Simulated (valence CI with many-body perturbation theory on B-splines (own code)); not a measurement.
# Fl⁴²⁺: what each term of the Hamiltonian does

Calculated by configuration interaction combined with many-body perturbation theory (CI+MBPT): four valence electrons over a frozen Dirac-Fock core [Xe] 4f14, a basis of 9 s, 9 p, 10 d, 8 f, 5 g, 3 h, 1 i functions for each j, with the one-electron correlation potential Σ1 (screened to all orders), the two-electron term Σ2, the three-electron term Σ3, Breit, model QED; selected single and double excitations, second order for the rest (own B-spline code, finite nucleus).

The last digits are not significant, and no measured levels were compared; by estimate large intervals hold to a few tenths of a per cent, small ones and those within an open d or f shell to about a per cent. The list stops below the first excitations out of the core. Only levels of the ground parity were solved; by the run's estimate the other parity begins above the list, which can be wrong where configurations are misplaced. The start configuration was taken from a lighter ion of the sequence.

Each rung adds one term. CI alone is the Dirac-Coulomb CI over the frozen core; QED comes last and gives the full result, which names the levels. Energies are above (5d3/2^4) J=0 on the same rung, in cm⁻¹.

Levels are named by their leading jj configuration (3d3/2^4 stands for four electrons in 3d with j = 3/2), which in mixed levels can hold well under half, so a name can repeat and another be missing. Letters in brackets count levels of one name in rising energy.

| Level | CI alone | Σ1 | Σ2 | Σ3 | Breit | QED | Full |
| --- | --- | --- | --- | --- | --- | --- | --- |
| (5d3/2^3 5d5/2) J=1 | 335829 | +2452 | +1159 | +297 | -4685 | +730 | 335782 |
| (5d3/2^3 5d5/2) J=4 | 374365 | +2477 | -1019 | -122 | -5276 | +733 | 371158 |
| (5d3/2^3 5d5/2) J=2 | 381611 | +2492 | -416 | -136 | -4975 | +737 | 379313 |
| (5d3/2^3 5d5/2) J=3 | 390433 | +2491 | -1280 | -271 | -5018 | +735 | 387090 |
| (5d3/2^2 5d5/2^2) J=2 [a] | 694926 | +4882 | +2070 | +210 | -9363 | +1455 | 694180 |
| (5d3/2^2 5d5/2^2) J=0 [a] | 695941 | +4896 | +3129 | -39 | -9246 | +1461 | 696142 |
| (5d3/2^2 5d5/2^2) J=4 [a] | 708972 | +4921 | +932 | +165 | -9869 | +1463 | 706584 |
| (5d3/2^2 5d5/2^2) J=3 [a] | 711939 | +4921 | +894 | -79 | -9624 | +1463 | 709515 |
| (5d3/2^2 5d5/2^2) J=5 | 726248 | +4929 | -582 | -122 | -10142 | +1461 | 721793 |
| (5d3/2^2 5d5/2^2) J=6 | 738102 | +4944 | -1513 | -7 | -10551 | +1462 | 732437 |
| (5d3/2^2 5d5/2^2) J=1 | 735903 | +4931 | +1236 | -283 | -9489 | +1466 | 733764 |
| (5d3/2^2 5d5/2^2) J=3 [b] | 744164 | +4916 | +133 | -317 | -9735 | +1459 | 740620 |
| (5d3/2^2 5d5/2^2) J=4 [b] | 750741 | +4938 | -232 | -702 | -10069 | +1463 | 746140 |
| (5d3/2^2 5d5/2^2) J=2 [b] | 751878 | +4931 | +560 | -442 | -9718 | +1464 | 748673 |
| (5d3/2^2 5d5/2^2) J=2 [c] | 783915 | +4920 | +1929 | -708 | -9441 | +1464 | 782079 |
| (5d3/2^2 5d5/2^2) J=4 [c] | 800527 | +4942 | -1329 | -811 | -9766 | +1465 | 795029 |
| (5d3/2^2 5d5/2^2) J=2 [d] | 834741 | +4964 | -559 | -1388 | -9457 | +1472 | 829773 |
| (5d3/2^2 5d5/2^2) J=0 [b] | 880070 | +4984 | +532 | -1772 | -9175 | +1481 | 876120 |
| (5d3/2 5d5/2^3) J=4 | 1068690 | +7350 | +3180 | -134 | -14361 | +2192 | 1066920 |

The middle columns are the shifts that each term adds.

Problem. How does the ionisation energy move along the ladder, and which term matters most?

Solution. CI alone 1614.9, + Σ1 1617.6, + Σ2 1619.6, + Σ3 1619.6, + Breit 1618.1, + QED 1618.2 eV. The largest step is Σ1, 2.7 eV.

Run time: the run behind this took 2.4 min (wall time) on one thread of Arm Neoverse V1. The host was shared with other jobs, which can slow a run.
